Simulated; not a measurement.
Reactions of `C#C[SiH2]S`.

Calculated with an electronic-structure code (gas phase, PBE0-D4/def2-TZVP geometries, no zero-point term in ΔE). CBS: MP2 limit from def2 TZ/QZ plus the TZ coupled-cluster correction, frozen cores. This one scheme is used for every species. DFT in def2-TZVPP. def2 core potentials past Kr. For Te outer-core shells are correlated without core-valence functions, which leaves a few kJ/mol of doubt a bond. One conformer a species, not always the lowest.

```tsv
reaction	PBE-D4 (kJ/mol)	ωB97X-V (kJ/mol)
`C#C[SiH2]S` + `[OH][AlH2]` → `[AlH2][O][SiH2]S` + `C#C`	-73	-87
`C#C[SiH2]S` + `COC(=O)O` → `C#COC(=O)OC` + `[SiH3]S`	145	151
`C#C[SiH2]S` + H₂Te → `S[SiH2][TeH]` + `C#C`	-30	-23
`C#C[SiH2]S` + `C=N` → `C=N[SiH2]S` + `C#C`	-2	-6
`C#C[SiH2]S` + H₂ → `C#C[SiH3]` + H₂S	40	32
`C#C[SiH2]S` + NH₃ → `N[SiH2]S` + `C#C`	-11	-19
`C#C[SiH2]S` + H₂S → `S[SiH2]S` + `C#C`	-26	-24
`C#C[SiH2]S` + H–F → `C#CF` + `[SiH3]S`	156	160
```

**Question.** Give the CCSD(T)/CBS values in the same order. (Best estimate.)

**Answer.** Computed: -87, 165, -28, -5, 36, -16, -23, 185 kJ/mol.

Largest T1 diagnostic: 0.014, for `C#COC(=O)OC`.

Wall times of runs on species here (2 to 11 atoms): PBE0-D4/def2-TZVPP single point (19 runs), 0.05 to 6.5 s each; PBE0-D4/def2-TZVP vibrational analysis (19 runs), 0.15 s to 2.3 min each. They ran on 2 to 4 threads of various AMD EPYC, Arm Neoverse and Intel Xeon processors (where recorded). Some hosts were shared, so the times are rough. The program was a development build.
